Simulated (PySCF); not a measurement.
PySCF was given this input:
```python
from pyscf import gto, scf, dft

mol = gto.Mole()
mol.atom = '''
    C    -0.090690   -1.143113    0.473253
    C    -1.152164   -0.340052    0.234573
    C    -0.674996    0.885433   -0.326727
    N     0.710439    0.774135   -0.610334
    C     1.122544   -0.382149    0.119119
    H    -0.072677   -2.132886    0.882188
    H    -2.190482   -0.550923    0.406768
    H    -1.168437    1.838981   -0.338817
    H     1.265775    1.613825   -0.476625
    H     1.964592   -0.308656    0.797518
'''
mol.basis = 'pcseg-1'
mol.charge = 0
mol.spin = 2
mol.verbose = 4
mol.build()

mf = dft.UKS(mol)
mf.xc = 'scan'
mf = mf.density_fit(auxbasis='def2-universal-jkfit')
mf.kernel()
```

Task: Estimate the dipole moment that DF-SCAN/pcseg-1 run with PySCF returns for this input.

Result: 1.72 D

Task: Predict the HOMO energy from DF-SCAN/pcseg-1.

Result: -2.43 eV

Task: What is the computed Mulliken (on the basis functions themselves) charges in atom order (DF-SCAN/pcseg-1)?

Result: C1 -0.15, C2 -0.12, C3 0.09, N4 -0.45, C5 0.09, H6 0.09, H7 0.08, H8 0.10, H9 0.18, H10 0.10

Task: Estimate the total energy that DF-SCAN/pcseg-1 returns for this input.

Result: -209.906528 Ha

Task: Estimate the nuclear repulsion energy that DF-SCAN/pcseg-1 returns for this input.

Result: 158.0993 Eh

These values belong to the state on which the SCF converged, which isn't shown to be the lowest.
